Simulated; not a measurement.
Reactions of CH$_{6}$AsBOSi (`O=CB([SiH3])[AsH2]`).

Computed with an electronic-structure code on PBE0-D4/def2-TZVP structures; ΔE is electronic, products minus reactants. CCSD(T)/CBS adds triple-zeta CCSD(T) − MP2 to the extrapolated MP2 energy (def2 sets, frozen cores). This one scheme is used for every species, atoms too. For atomizations the MP2-based limit and the directly extrapolated one differ by several kJ/mol either way, and by 10 to 25 for some Ge, Se and Sn compounds, so smaller differences from it don't rank the levels. DFT in def2-TZVPP. B3LYP here is the variant with VWN-RPA as its local correlation; programs differ in this. No spin–orbit coupling; open shells (•) take unrestricted orbitals. Spin–orbit coupling would lower the free atoms: a little for B, C, O, Si. Bonds to As, Se are less sure, by a few kJ/mol each and by 10 to 20 or more in all where they break to atoms, as the def2 sets lack core-valence functions. Scalar relativity is left out up to krypton. Each species was taken in one conformer, which may not be the lowest.

```tsv
reaction	B3LYP-D4 (kJ/mol)	HF/CBS(def2) (kJ/mol)
`O=CB([SiH3])[AsH2]` + H₂O → `O=CB(O)[SiH3]` + arsine	-111	-127
`O=CB([SiH3])[AsH2]` → As• + B• + C• + 6 H• + O• + Si•	3646	2568
`O=CB([SiH3])[AsH2]` + H₂O → `O[AsH2]` + `O=CB[SiH3]`	67	59
`O=CB([SiH3])[AsH2]` + H₂ → `O=CB[SiH3]` + arsine	16	-4
`O=CB([SiH3])[AsH2]` + CH₃OH → `CO[AsH2]` + `O=CB[SiH3]`	54	54
`O=CB([SiH3])[AsH2]` + `N=CO` → `O/C=N/[AsH2]` + `O=CB[SiH3]`	68	69
`O=CB([SiH3])[AsH2]` → `O[SiH]1CB[AsH]1`	-247	-240
`O=CB([SiH3])[AsH2]` + H–F → `O=CB(F)[SiH3]` + arsine	-97	-129
`O=CB([SiH3])[AsH2]` → `BC1O[AsH][SiH2]1`	-6	22
`O=CB([SiH3])[AsH2]` + `C[SeH]` → `C[Se][AsH2]` + `O=CB[SiH3]`	-3	3
```

(1) Give the CCSD(T)/CBS values in the same order. (Estimate.)

Largest T1 diagnostic: 0.021, for `O=CB[SiH3]`.

## Answers

(1) Computed: -105, 3614, 78, 19, 62, 73, -279, -88, -14, 3 kJ/mol.

Wall times of runs on species here (2 to 11 atoms): PBE0-D4/def2-TZVPP single point (17 runs), 0.05 to 6 s each; B3LYP-D4/def2-TZVPP single point (17 runs), 0.1 to 9.5 s each; PBE0-D4/def2-TZVP relaxation (17 runs), 0.15 s to 7.2 min each; CCSD(T)/def2-TZVPP single point (17 runs), 0.1 s to 5.3 min each; PBE0-D4/def2-TZVP vibrational analysis (15 runs), 0.15 s to 3.7 min each. They ran on 2 to 4 threads of various Arm Neoverse and Intel Xeon processors (where recorded). Some hosts were shared with other jobs. The program was a development build.
